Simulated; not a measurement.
Reactions of `C[SiH2][NH][ZnH]`.

Calculated with an electronic-structure code (gas phase, PBE0-D4/def2-TZVP geometries, no zero-point term in ΔE). CBS: MP2 limit from def2 TZ/QZ plus the TZ coupled-cluster correction, frozen cores. This one scheme is used for every species. DFT in def2-TZVPP. For Ga, Ge outer-core shells are correlated without core-valence functions, which leaves a few kJ/mol of doubt a bond. Scalar relativity is left out up to krypton. One conformer a species, not always the lowest.

| reaction | B2PLYP (eV) | MP2/CBS(def2) (eV) | ωB97X-V (eV) |
| --- | --- | --- | --- |
| `C[SiH2][NH][ZnH]` + `C=C=[CH][GeH3]` → `C=C=[CH][ZnH]` + `C[SiH2][NH][GeH3]` | 0.16 | 0.20 | 0.16 |
| `C[SiH2][NH][ZnH]` + `C1=C[SiH2]1` → `[ZnH][C]1=C[SiH2]1` + `C[SiH2]N` | 0.22 | 0.25 | 0.25 |
| `C[SiH2][NH][ZnH]` + `[CH3][GaH][Cl]` → `C[SiH2][GaH][Cl]` + `C[NH][ZnH]` | 1.42 | 1.59 | 1.38 |
| `C[SiH2][NH][ZnH]` + `BO` → `BO[SiH2]C` + `[NH2][ZnH]` | -0.27 | -0.22 | -0.24 |
| `C[SiH2][NH][ZnH]` + `[AlH2][SiH2]P` → `C[SiH2][SiH2][AlH2]` + `P[NH][ZnH]` | 0.97 | 1.05 | 0.93 |
| `C[SiH2][NH][ZnH]` + H₂O → `C[SiH2]O` + `[NH2][ZnH]` | -0.30 | -0.20 | -0.27 |
| `C[SiH2][NH][ZnH]` + H₂ → `[ZnH2]` + `C[SiH2]N` | 0.21 | 0.40 | 0.19 |
| `C[SiH2][NH][ZnH]` + `BC` → `[ZnH2]` + `BCN[SiH2]C` | 1.33 | 1.46 | 1.24 |
| `C[SiH2][NH][ZnH]` + `C[SiH2]O` → `C[SiH2][SiH2]O` + `C[NH][ZnH]` | 1.78 | 1.93 | 1.71 |
| `C[SiH2][NH][ZnH]` + `N[SiH](O)O` → `C[SiH2]N[SiH](O)O` + `[NH2][ZnH]` | 0.09 | 0.09 | 0.08 |

(1) Give the CCSD(T)/CBS values in the same order. (Estimate.)

Largest T1 diagnostic: 0.016, for `[ZnH2]`.

Results:

(1) Computed: 0.20, 0.26, 1.47, -0.22, 0.99, -0.21, 0.30, 1.37, 1.81, 0.09 eV.

Wall times of runs on species here (2 to 15 atoms): PBE0-D4/def2-TZVPP single point (25 runs), 0.05 to 13 s each on 2 to 4 threads, plus one NVIDIA H100 GPU for one of the runs; PBE0-D4/def2-TZVP vibrational analysis (20 runs), 0.15 s to 4.2 min each on 2 to 4 threads. They ran on various AMD EPYC, Arm Neoverse and Intel Xeon processors (where recorded). Some hosts and some GPUs were shared with other jobs. The program was a development build.
